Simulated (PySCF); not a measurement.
Screening by computed properties: pick the candidate that meets the target.

Species are written as SMILES; each is one conformer at its optimised geometry, gas phase, non-relativistic unless stated; the electronic structure was computed with PySCF and density fitting.

The conformers computed, where there is a choice (atom-mapped SMILES and torsion angles):
- `[CH3:1][CH2:2][C:3](=[O:4])[O:5][SiH2:6][C:7]#[N:8]`: C1–C2–C3–O4 -1°, C2–C3–O5–Si6 -179°, C3–O5–Si6–C7 67°
- `[CH3:1][CH2:2][c:3]1[cH:4][cH:5][cH:6][n+:7]([O-:8])[cH:9]1`: C1–C2–C3–C4 -87°
- `[CH3:1][CH2:2][C:3]1=[CH:4][CH2:5][CH2:6][O:7]1`: C1–C2–C3–C4 98°

The conformers of `N#CC[C@@H]1CC[C@H]2O[C@@H]12` aren't listed.

(1) Wanted: lowest triplet excitation (Tamm–Dancoff) below 3 eV (TDA PBE0/def2-SVPD) and HOMO energy above -8.3 eV (PBE0/def2-SVPD), at GFN2-xTB geometries. Which candidate meets both?
A. `N#CC[C@@H]1CC[C@H]2O[C@@H]12`
B. `CCC(=O)O[SiH2]C#N`
C. `CCC1=CCCO1`
D. `CCc1ccc[n+]([O-])c1`

## Answers

(1) D. Computed values:
```
                     species  lowest triplet excitation (Tamm–Dancoff)  HOMO energy
         CCc1ccc[n+]([O-])c1                                   2.71 eV     -6.35 eV
                  CCC1=CCCO1                                   4.07 eV     -5.93 eV
           CCC(=O)O[SiH2]C#N                                   5.29 eV     -8.65 eV
N#CC[C@@H]1CC[C@H]2O[C@@H]12                                   6.45 eV     -7.91 eV
```

Cost: 4 timed runs behind this (TDDFT PBE0/def2-SVPD; inputs of 15 to 18 atoms) needed 31 to 87 s of wall time each, on one thread of various Arm Neoverse and Intel Xeon processors. The hosts were shared with other jobs.
